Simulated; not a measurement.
C₆H₂₁Al₃S₃⁻, that is (Me2Al-mu-SH)3 with one electron more. The state is a doublet with charge -1. Geometry PBE-D4/def2-SVP, that of the neutral singlet; atoms count from 1.

```csv
atom,x (Å),y (Å),z (Å)
Al1,0.1067,0.5375,-2.1964
C2,-0.3410,-1.3711,-2.4048
C3,0.4929,1.6729,-3.7562
S4,-1.5934,1.6047,-0.9037
Al5,-2.1034,0.3756,1.0914
C6,-1.9795,1.6710,2.5681
C7,-3.6484,-0.7214,0.5605
S8,-0.3768,-1.2122,1.5582
Al9,1.8897,-0.5865,1.1924
C10,2.3573,0.4630,2.7882
C11,2.8118,-2.1930,0.5192
S12,1.8635,0.9880,-0.6327
H13,0.5057,-1.9214,-2.8693
H14,-0.5921,-1.8979,-1.4623
H15,-1.2110,-1.4909,-3.0860
H16,0.6907,2.7297,-3.4827
H17,-0.3624,1.6659,-4.4652
H18,1.3797,1.3050,-4.3164
H19,-0.8158,2.5946,-0.3798
H20,-0.9624,2.1076,2.6648
H21,-2.2210,1.1905,3.5400
H22,-2.6905,2.5135,2.4330
H23,-4.5266,-0.0836,0.3245
H24,-3.4398,-1.3362,-0.3408
H25,-3.9515,-1.4163,1.3721
H26,-0.5592,-2.0593,0.5069
H27,2.3375,-0.1641,3.7047
H28,3.3777,0.8942,2.7047
H29,1.6577,1.3099,2.9526
H30,3.8742,-1.9790,0.2722
H31,2.8146,-3.0053,1.2771
H32,2.3343,-2.5967,-0.3987
H33,2.8805,0.4113,-1.3358
```

The highest occupied level of the charge -1 doublet lies above zero (up to 2.29 eV). By energy differences it is unbound by 1.01 eV (vertical, against the charge 0 singlet, at PBE0-D4/def2-SVP) and held by the finite basis.

**Question.** Estimate the Mulliken populations of the heavy atoms from the PBE0/def2-SVP orbitals of the program.

**Answer.** 
| atom | charge (e) | spin (α − β) |
| --- | --- | --- |
| Al1 | 0.62 | 0.10 |
| C2 | -0.35 | -0.04 |
| C3 | -0.38 | -0.02 |
| S4 | -0.39 | 0.01 |
| Al5 | 0.63 | 0.11 |
| C6 | -0.38 | -0.03 |
| C7 | -0.39 | -0.01 |
| S8 | -0.39 | 0.00 |
| Al9 | 0.65 | 0.11 |
| C10 | -0.38 | -0.03 |
| C11 | -0.41 | 0.00 |
| S12 | -0.40 | 0.04 |
Mulliken values depend strongly on the basis.

**Question.** Where does the spin sit?

**Answer.** Summed by element: Al 0.33, C -0.12, S 0.05, H 0.75, of 1 unpaired in all. Largest on single atoms: H33 0.21, H19 0.18, H26 0.13.

**Question.** And the Mayer bond orders between heavy atoms (over 0.3)?

**Answer.** Al1–C2 0.90 (1.97 Å); Al1–C3 0.92 (1.97 Å); Al1–S4 0.61 (2.39 Å); Al1–S12 0.63 (2.39 Å); S4–Al5 0.59 (2.40 Å); Al5–C6 0.92 (1.97 Å); Al5–C7 0.93 (1.97 Å); Al5–S8 0.58 (2.39 Å); S8–Al9 0.59 (2.38 Å); Al9–C10 0.91 (1.97 Å); Al9–C11 0.92 (1.97 Å); Al9–S12 0.62 (2.41 Å).
